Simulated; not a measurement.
Input (PBE0/STO-3G):

Input:
```yaml
crystal:
  periodic: [false, false, false]
  atoms:
    - {symbol: Y, position_ang: [-0.00000000, -0.00000000, -0.04795507]}
    - {symbol: H, position_ang: [0.00000000, 0.00000000, 1.87024792]}
basis:
  gaussian:
    orbitals: STO-3G
hamiltonian:
  xc: {name: PBE0}
```

End of the output:

```
integrals: 0.01 GiB planned
315 factors; integrals over basis functions are off by at most 1.6e-4 eV
mean field: 0.08 GiB planned
mean field evaluation 1: about -89775.7097 eV, gradient 8.9e0 eV
mean field evaluation 2: about -89775.9998 eV, gradient 4.8e0 eV
mean field evaluation 4: about -89776.1305 eV, gradient 3.9e-2 eV
mean field evaluation 8: about -89776.1225 eV, gradient 1.5e-4 eV
mean field -89776.12249018 eV, -3299.2116490727 hartree, gradient 1.0e-5 eV, S^2 0.000000; 0 other end points of the search recorded, 0 dependent functions left out
reference -89776.12250767 eV, -3299.2116497154 hartree; 20, 20 occupied and 8, 8 virtual orbitals, 315 factors
Total energy: -89776.12250767 eV, -3299.2116497154 hartree
```
